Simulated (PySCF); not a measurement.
From one molecule to another.

First species: C₃H₆O₂.
InChI=1S/C3H6O2/c4-3-1-5-2-3/h3-4H,1-2H2

Second species: C4H8Cl2Si.
Structure used (GFN2-xTB), in Å, numbered top down from 1:
```xyz
15
C4H8Cl2Si angstrom
C      2.3905    0.1047   -0.3064
C      1.4343    0.5664    0.4858
Si     0.0689   -0.4846    1.2379
C     -1.5453   -0.0194    0.2880
Cl    -2.0427    1.6182    0.8169
C     -1.3752    0.0347   -1.2116
Cl    -0.7809   -1.5383   -1.7802
H      2.4549   -0.9393   -0.5668
H      3.1509    0.7429   -0.7309
H      1.4193    1.6268    0.7133
H     -0.1752   -0.1250    2.6351
H      0.3105   -1.9165    1.0746
H     -2.3742   -0.6791    0.5477
H     -2.3119    0.2378   -1.7341
H     -0.6283    0.7788   -1.4914
```

Levels: PBE0/def2-SVPD for dipole moment, HOMO energy, LUMO energy, HOMO–LUMO gap, static isotropic polarisability and electronic spatial extent ⟨r²⟩ about the centre of nuclear charge; TDDFT PBE0/def2-SVPD for lowest singlet excitation; TDA PBE0/def2-SVPD for lowest triplet excitation (Tamm–Dancoff); GFN2-xTB for rotational constant A and rotational constant C. Geometries: GFN2-xTB. Each structure is a single optimised conformer of the isolated species, non-relativistic unless stated. Electronic properties by PySCF.

The conformers computed, where there is a choice (atom-mapped SMILES and torsion angles):
- `[OH:1][CH:2]1[CH2:3][O:4][CH2:5]1`: H–O1–C2–C3 49°
- `[CH2:1]=[CH:2][SiH2:3][C@@H:4]([Cl:5])[CH2:6][Cl:7]`: C1–C2–Si3–C4 -107°, C2–Si3–C4–Cl5 -72°, Si3–C4–C6–Cl7 57°

```tsv
property	column X	column Y
dipole moment	0.42 D	0.67 D
HOMO energy	-7.55 eV	-7.99 eV
LUMO energy	0.50 eV	-0.71 eV
HOMO–LUMO gap	8.05 eV	7.28 eV
lowest singlet excitation	6.87 eV	6.34 eV
lowest triplet excitation (Tamm–Dancoff)	6.61 eV	4.28 eV
static isotropic polarisability	43.5 au	101.8 au
electronic spatial extent ⟨r²⟩ about the centre of nuclear charge	371 bohr²	1486 bohr²
rotational constant A	10.624 GHz	1.457 GHz
rotational constant C	3.725 GHz	0.796 GHz
```

Question: Which column belongs to which species?

Answer: Column X is the first species and column Y the second. The first has 11 atoms and 40 electrons, the second 15 and 80.

Question: How does each property change from the first species to the second?

Answer: dipole moment +0.25 D; HOMO energy -0.44 eV; LUMO energy -1.21 eV; HOMO–LUMO gap -0.77 eV; lowest singlet excitation -0.53 eV; lowest triplet excitation (Tamm–Dancoff) -2.33 eV; static isotropic polarisability +58.3 au; electronic spatial extent ⟨r²⟩ about the centre of nuclear charge +1115 bohr²; rotational constant A -9.167 GHz; rotational constant C -2.929 GHz.

On the first: The vertical singlet–triplet gap S1 − T1 is 0.26 eV (TDDFT singlet less Tamm–Dancoff triplet; S1: HOMO→LUMO, weight 0.84; T1: HOMO→LUMO+1, weight 0.90). The polarisability is 6.45 Å³ as a volume (1 au = 0.148185 Å³), or 1.09 au for each of the 40 electrons.

On the second: The 8 singlets span 6.34 to 7.32 eV, and their oscillator strengths add up to 0.34. The dipole equals about 2.2 × 10⁻³⁰ C·m (1 D = 3.33564 × 10⁻³⁰ C·m).

Time and hardware: of two timed runs behind this (TDDFT PBE0/def2-SVPD; inputs of 11 to 15 atoms), the shorter took 14 s of wall time and the longer 86 s, on one thread of Arm Neoverse N1 (where recorded). Some hosts were shared, so the times are rough.
